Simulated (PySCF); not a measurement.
**`COCC(=C)C=O`, C5H8O2**

Cartesian coordinates in Å; atom numbers follow the order of the lines, from 1:
```xyz
15

C    -1.404   -0.169    1.426
C    -1.055   -0.459    0.174
C    -1.949   -1.228   -0.702
O    -1.713   -1.533   -1.843
C     0.249   -0.039   -0.441
O     1.029    0.689    0.473
C     2.257    1.099   -0.070
H    -2.348   -0.487    1.835
H    -0.745    0.394    2.063
H    -2.900   -1.521   -0.215
H     0.037    0.563   -1.341
H     0.786   -0.942   -0.780
H     2.865    0.239   -0.376
H     2.775    1.650    0.713
H     2.111    1.752   -0.939
```

Computed, not measured: GIAO B3LYP/pcSseg-1 magnetisability, rotational g tensor and spin-rotation constants, non-relativistic, gas phase in PySCF. Geometry: GFN2-xTB.

Give the nuclear spin-rotation constants along the inertial axes (H = +C I·J) beside the isotropic shieldings.

Rotational constants 5.1027, 1.5575, 1.2115 GHz. A star marks the isotopologue with that one atom substituted, in its own axes.
| atom | isotope | Caa (kHz) | Cbb (kHz) | Ccc (kHz) | mean (kHz) | σ (ppm) |
| --- | --- | --- | --- | --- | --- | --- |
| H8 | 1H | 0.124 | -0.027 | -0.154 | -0.019 | 25.7 |
| H9 | 1H | 0.361 | -0.097 | -0.140 | 0.042 | 25.0 |
| H10 | 1H | 0.161 | 0.012 | -0.109 | 0.021 | 22.1 |
| H11 | 1H | -0.467 | -0.076 | -0.009 | -0.184 | 27.6 |
| H12 | 1H | -0.467 | -0.077 | -0.008 | -0.184 | 27.6 |
| H13 | 1H | -0.492 | -0.094 | -0.003 | -0.196 | 28.3 |
| H14 | 1H | 0.017 | -0.082 | -0.123 | -0.063 | 27.8 |
| H15 | 1H | -0.492 | -0.093 | -0.003 | -0.196 | 28.3 |
| C1 | 13C* | 2.550 | 0.579 | 0.146 | 1.092 | 41.6 |
| C2 | 13C* | 2.709 | 0.605 | 0.202 | 1.172 | 24.6 |
| C3 | 13C* | 2.783 | 0.702 | 0.317 | 1.267 | -15.1 |
| O4 | 17O* | -3.523 | -1.679 | -0.021 | -1.741 | -335.6 |
| C5 | 13C* | 1.031 | 0.401 | 0.308 | 0.580 | 105.4 |
| O6 | 17O* | -0.463 | -0.074 | -0.077 | -0.205 | 314.6 |
| C7 | 13C* | 0.917 | 0.334 | 0.298 | 0.516 | 119.4 |

For the geometry as given, no vibrational averaging.

How do the rotational constants and the g tensor change when H8, H9, H10, H11, H12, H13, H14, H15 are replaced by deuterium?

Constants 4.2288, 1.3734, 1.0645 GHz; g -0.0557, -0.0215, -0.0042, against -0.0662, -0.0245, -0.0047 before.

The PySCF run behind this (15 atoms in its input) took 16 s (wall time) on one thread of Arm Neoverse V2, with a peak memory of 0.73 GiB. The host was shared with other jobs, which can slow a run.
